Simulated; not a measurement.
`[NH2][InH][AlH][OH]` + `C[SiH2]Br` → `[NH2][InH][Br]` + `C[SiH2][AlH][OH]`  (redistribution)

Isolated molecules relaxed with PBE0-D4/def2-TZVP; ΔE leaves out vibrations. CBS: MP2 limit from def2 TZ/QZ plus the TZ coupled-cluster correction, frozen cores. Functionals use def2-TZVPP. HSE06 is defined as in plane-wave codes. Elements past krypton have def2 core potentials. For Br, In outer-core shells are correlated without core-valence functions, which leaves a few kJ/mol of doubt a bond. Scalar relativity is left out up to krypton. Each species was taken in one conformer, which may not be the lowest.

```tsv
level	ΔE (kJ/mol)	difference from CCSD(T)/CBS
LDA (SPW92)	4.4	2.6
r2SCAN-D4	-1.3	-3.1
PBE0-D4	-3.0	-4.8
HSE06-D4	-3.2	-5.0
CAM-B3LYP-D4	-0.6	-2.4
RPA@PBE/def2-TZVPP	2.1	0.3
CCSD/def2-SVP	-11.7	-13.5
CCSD(T)/def2-TZVPP	-0.3	-2.1
HF/def2-QZVPP	-8.2	-10.0
HF/CBS(def2)	-8.1	-9.9
CCSD(T)/CBS	1.8	0
```

Largest T1 diagnostic among the species: 0.016.

From BLYP to BHLYP (50 % exact exchange), in def2-TZVPP and without D4, ΔE moves by −3.3 kJ/mol. Leaving LDA and LC-ωPBE aside and taking each functional with its dispersion term where it has one, the values, not all of them listed here, spread over 8.1 kJ/mol, from ωB97X-V to ωB97M-V. LDA lies +5.0 kJ/mol from PBE without D4.

CCSD(T)/CBS has its own doubt, a few kJ/mol and more with outer-core shells, so smaller differences from it don't rank the levels.

Wall times of runs on species here (6 to 11 atoms): HSE06-D4/def2-TZVPP single point (2 runs), 1.4 to 2.2 s each on 2 threads; PBE0-D4/def2-TZVP vibrational analysis (4 runs), 42 s to 2.4 min each on 2 to 4 threads. They ran on Arm Neoverse V1 or Intel Xeon Platinum 8488C (where recorded). Some hosts were shared with other jobs. The program was a development build.
